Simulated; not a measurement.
C₆H₅O, charge -1, singlet, at a GFN2-xTB geometry (a state made from the parent by changing its charge) (a gas-phase anion, which may not be bound at this level); the program with BLYP/STO-3G.

The program was given this input:
Input:
```yaml
crystal:
  periodic: [false, false, false]
  atoms:
    - {symbol: O, position_ang: [2.18772998, 0.77056568, 0.14399269]}
    - {symbol: C, position_ang: [1.00035485, 0.35234655, 0.06584167]}
    - {symbol: C, position_ang: [-0.04515596, 1.09306027, -0.57422134]}
    - {symbol: C, position_ang: [-1.33445772, 0.62980775, -0.65437662]}
    - {symbol: C, position_ang: [-1.69626729, -0.59746192, -0.11164545]}
    - {symbol: C, position_ang: [-0.71393632, -1.35129632, 0.51955478]}
    - {symbol: C, position_ang: [0.58051804, -0.90449420, 0.60945797]}
    - {symbol: H, position_ang: [0.21270579, 2.05532444, -1.00614464]}
    - {symbol: H, position_ang: [-2.09237270, 1.23364712, -1.15282369]}
    - {symbol: H, position_ang: [-2.71799632, -0.95733692, -0.17889393]}
    - {symbol: H, position_ang: [-0.98055295, -2.31599781, 0.95056891]}
    - {symbol: H, position_ang: [1.33004280, -1.51193511, 1.10768575]}
basis:
  gaussian:
    orbitals: STO-3G
hamiltonian:
  xc: blyp
total_charge: -1
accuracy: high
```

The log (banner, timings and long lists left out):

```
Functional definition: BLYP
886 factors; integrals over basis functions are off by at most 2.3e-9 eV
mean field evaluation 1: about -8234.8851 eV, gradient 2.8e1 eV
mean field evaluation 2: about -8141.2190 eV, gradient 1.4e2 eV
mean field evaluation 4: about -8237.0812 eV, gradient 8.2e0 eV
mean field evaluation 8: about -8237.3224 eV, gradient 5.5e-1 eV
mean field evaluation 16: about -8237.1312 eV, gradient 8.8e-5 eV
mean field -8237.13118754 eV, -302.7089878141 hartree, gradient 5.2e-8 eV, S^2 0.000000; 0 other end points of the search recorded, 0 dependent functions left out
reference -8237.13123469 eV, -302.7089895467 hartree; 25, 25 occupied and 15, 15 virtual orbitals, 886 factors
Total energy: -8237.13123469 eV, -302.7089895467 hartree
```
